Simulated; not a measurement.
Consider the cleavage of the Si–B bond: `BB(C)[SiH2]F` + `O[SiH2]S` → `O[SiH2]S[SiH2]F` + `BBC`.

Computed with an electronic-structure code on PBE0-D4/def2-TZVP structures; ΔE is electronic, products minus reactants. CCSD(T)/CBS is the MP2 limit (def2-TZVPP, def2-QZVPP) plus CCSD(T) − MP2 in def2-TZVPP, frozen cores. DFT in def2-TZVPP. B3LYP here is the variant with VWN-RPA as its local correlation; programs differ in this. Each species was taken in one conformer, which may not be the lowest.

```csv
species,B3LYP-D4 energy (Eh)
`BB(C)[SiH2]F`,-481.50297
`O[SiH2]S`,-765.49705
`O[SiH2]S[SiH2]F`,-1155.60939
`BBC`,-91.41879
```

Q: Work out ΔE.

A: ΔE = (-1155.60939) + (-91.41879) − (-481.50297) − (-765.49705) = -0.02816 Eh = -17.7 kcal/mol. CCSD(T)/CBS gives -19.1 kcal/mol.

Largest T1 diagnostic among the species: 0.013.

From PBE to PBE0 (25 % exact exchange), in def2-TZVPP and without D4, ΔE moves by −1.7 kcal/mol.

Wall times of runs on species here: PBE0-D4/def2-TZVP vibrational analysis (3 runs), 63 s to 2.3 min each. They ran on 2 to 4 threads of AMD EPYC 7571 or Arm Neoverse V1. Shared hosts; development build.
